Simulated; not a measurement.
Reaction (substitution at a C–B bond): `B[CH](C)[ZnH]` + HCl → `C[CH](Cl)[ZnH]` + BH₃

Program: an electronic-structure code. Geometries: PBE0-D4/def2-TZVP. ΔE: electronic, gas phase. CCSD(T)/CBS is the MP2 limit (def2-TZVPP, def2-QZVPP) plus CCSD(T) − MP2 in def2-TZVPP, frozen cores. This one scheme is used for every species. Functionals use def2-TZVPP. B3LYP here is the variant with VWN-RPA as its local correlation; programs differ in this. Scalar relativity is left out up to krypton.

```
             level  ΔE (kJ/mol)
         r2SCAN-D4        123.1
          B3LYP-D4        112.1
            B2PLYP        113.4
            r2SCAN        122.9
    MP2/def2-TZVPP        122.2
SCS-MP2/def2-TZVPP        113.0
     HF/def2-QZVPP         89.2
    MP2/def2-QZVPP        119.9
```

Task: What does CCSD(T)/CBS give? (An estimate is asked.)

Result: The calculation gave: +116.9 kJ/mol. The listed levels differ from it by 6.2, -4.8, -3.5, 6.0, 5.3, -3.9, -27.7, 3.0 kJ/mol.

Largest T1 diagnostic among the species: 0.014.

In def2-TZVPP, CCSD(T) changes the Hartree–Fock value by +32.3 kJ/mol (the triples alone add +3.6 kJ/mol) and MP2 changes it by +33.3 kJ/mol.

CCSD(T)/CBS has its own doubt, a few kJ/mol, so smaller differences from it don't rank the levels.

Wall times of runs on species here (2 to 11 atoms): CCSD(T)/def2-TZVPP single point (2 runs), 0.25 to 0.85 s each on 2 threads; PBE0-D4/def2-TZVP relaxation (4 runs), 0.65 to 29 s each on 2 to 4 threads. They ran on Arm Neoverse V1 or Arm Neoverse V2 (where recorded). Some hosts were shared with other jobs. The program was a development build.
